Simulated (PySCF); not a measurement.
Highest occupied level (eV) of eight silicon and germanium compounds: PBE beside r2SCAN, computed with PySCF for isolated molecules in the bases named; differences from unrounded values. The eight are the first of their class met in an unordered collection, after screening for sound electronic states; none was chosen by its value. Each molecule has one DFT geometry for both levels.

| molecule | basis | r2SCAN |
|---|---|---|
| C2H8FNSi2, SMILES N[Si@H]1[SiH2]C[C@@H]1F | def2-TZVP | -5.89 |
| CH5FO2SSi, SMILES CS[Si](O)(O)F | def2-TZVP | -6.27 |
| BrF₂GeHO, SMILES [OH][Ge]([F])([F])[Br] | def2-TZVP | -8.47 |
| CH4Cl2GeO, SMILES [CH3][Ge]([OH])([Cl])[Cl] | def2-TZVP | -7.87 |
| C₂H₆N₂Si₂, SMILES [SiH2]1N=CN=C[SiH2]1 | def2-TZVP | -5.70 |
| Si(H)(Et)(OH)2 (C₂H₈O₂Si), SMILES CC[SiH](O)O | def2-TZVP | -7.20 |
| Si(NMe2)(SH) (C2H7NSSi), SMILES CN([Si]S)C (connectivity only; charge and spin as stated), neutral, multiplicity 1 | def2-TZVP | -5.73 |
| C₄H₉NSi, SMILES [SiH3]N1CC=CC1 | def2-TZVP | -5.11 |

Q: Estimate the PBE values and say how PBE differs from r2SCAN over the set. (The exact figures need the calculation; the answer reports its results.)

A: 
```
molecule                                                                                                              PBE  difference
------------------------------------------------------------------------------------------------------------------  -----  ----------
C2H8FNSi2, SMILES N[Si@H]1[SiH2]C[C@@H]1F                                                                           -5.63        0.26
CH5FO2SSi, SMILES CS[Si](O)(O)F                                                                                     -6.00        0.27
BrF₂GeHO, SMILES [OH][Ge]([F])([F])[Br]                                                                             -8.08        0.39
CH4Cl2GeO, SMILES [CH3][Ge]([OH])([Cl])[Cl]                                                                         -7.47        0.40
C₂H₆N₂Si₂, SMILES [SiH2]1N=CN=C[SiH2]1                                                                              -5.48        0.21
Si(H)(Et)(OH)2 (C₂H₈O₂Si), SMILES CC[SiH](O)O                                                                       -6.89        0.30
Si(NMe2)(SH) (C2H7NSSi), SMILES CN([Si]S)C (connectivity only; charge and spin as stated), neutral, multiplicity 1  -5.53        0.20
C₄H₉NSi, SMILES [SiH3]N1CC=CC1                                                                                      -4.89        0.22
```
PBE lies below r2SCAN in 0 and above it in 8 of the eight; the mean signed difference is 0.28 and the largest 0.40 eV.
